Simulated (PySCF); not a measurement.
Isomers of C3H14Ge3, from PBE0-D3(BJ)/def2-SVP geometry optimisation, gas phase (PySCF 2.14.0). One conformer each, no zero-point energy, no frequencies.

Task: Which isomer lies lower at this level?
A. `[CH3:1][CH:2]([CH3:3])[GeH2:4][GeH2:5][GeH3:6]` with C1–C2–Ge4–Ge5 55°, C2–Ge4–Ge5–Ge6 -84°: A = 1534, B = 501.9, C = 454.2 MHz, dipole 1.11 D
B. `[CH3:1][CH2:2][Ge:3]([CH3:4])([GeH3:5])[GeH3:6]` with C1–C2–Ge3–C4 -179°: A = 1106, B = 626.1, C = 567.5 MHz, dipole 1.34 D

Result: B. That is `C[CH2][Ge]([CH3])([GeH3])[GeH3]`, 5.2 kcal/mol below the other.

```json
{"SMILES": "C[CH2][Ge]([CH3])([GeH3])[GeH3]", "mapped SMILES": "[CH3:1][CH2:2][Ge:3]([CH3:4])([GeH3:5])[GeH3:6]", "E (Eh)": "-6351.98395", "relative (kcal/mol)": "0.0", "relative (kJ/mol)": "0.0", "dipole (D)": "1.34"}
{"SMILES": "C[CH](C)[GeH2][GeH2][GeH3]", "mapped SMILES": "[CH3:1][CH:2]([CH3:3])[GeH2:4][GeH2:5][GeH3:6]", "E (Eh)": "-6351.97560", "relative (kcal/mol)": "5.2", "relative (kJ/mol)": "21.9", "dipole (D)": "1.11"}
```

Of two timed runs behind this (PBE0-D3(BJ)/def2-SVP geometry optimisation; inputs of 20 atoms), the shorter took 6.7 min of wall time and the longer 12 min, on one thread (processor not recorded).
